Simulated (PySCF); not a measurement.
C4H8BN. Atoms are numbered in the order given.

```xyz
14

C     -0.7754     2.0475     0.0000
C     -0.0137     0.7627     0.0000
C      1.3217     0.5208     0.0000
C      1.3585    -1.0080     0.0000
B     -0.2429    -0.7881     0.0000
N     -1.3430    -1.6426     0.0000
H     -1.4339     2.1208    -0.8831
H     -0.1103     2.9269     0.0000
H     -1.4339     2.1208     0.8831
H      2.1648     1.2299     0.0000
H      1.8199    -1.4659    -0.8936
H      1.8199    -1.4659     0.8936
H     -1.2560    -2.6519     0.0000
H     -2.3015    -1.3139     0.0000
```
Charge 0, spin multiplicity 1.

The structure is a stationary point at B3LYP-D3(BJ)/def2-SVP. This is a generated structure with no PubChem entry under its InChIKey; it may be hypothetical. The values are those of a single conformer.

Vertical ionisation energy (IE) and electron affinity (EA) in eV. Rows of orbital energies are one-electron estimates. Where ΔSCF, EOM or ADC give a negative EA the extra electron is unbound and the value depends on the basis.

```json
[
 {"level": "−ε(HOMO), −ε(LUMO), M06-2X/def2-TZVP (PySCF)", "IE": "8.01", "EA": "-0.81"},
 {"level": "−ε(HOMO), −ε(LUMO), PBE/def2-TZVP (PySCF)", "IE": "5.73", "EA": "1.08"}
]
```
